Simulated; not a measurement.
Charge is removed step by step from the 6p down level of Np+, starting from [Hg] 5f4 6p(up 3, down 3) 6d1 7s1. Code: a radial shooting solver on a logarithmic mesh with Libxc functionals. Model: non-relativistic Kohn-Sham, TPSS, spin-polarised, spherical densities, point nucleus; open shells are filled with parallel spins first (spin-orbit coupling, left out, can overturn this in heavy ions); meta-GGA in the generalised Kohn-Sham scheme; relativity is left out, which matters for an element this heavy. At the starting occupation the eigenvalue is -27.372 eV. Estimate the energy to remove one whole electron from this level, the eigenvalue at the end, and how far E(n) bends from a straight line.

Answer. Delta-SCF 32.071 eV; final eigenvalue -36.894 eV; the deviation from the straight line is -1.192 eV at 0.5 electron removed, the largest on the grid computed. Slater's transition state (half an electron removed) gives 32.040 eV. Integrating minus the eigenvalue over the occupation (Janak's theorem) gives 32.071 eV. The mean slope of the eigenvalue, de/dn, is 9.52 eV per electron.

Run times: 5 timed runs behind this took 0.39 to 0.51 s of wall time each (median 0.42 s), on one thread of Intel Xeon Platinum 8259CL. The hosts were shared, so the times are rough.
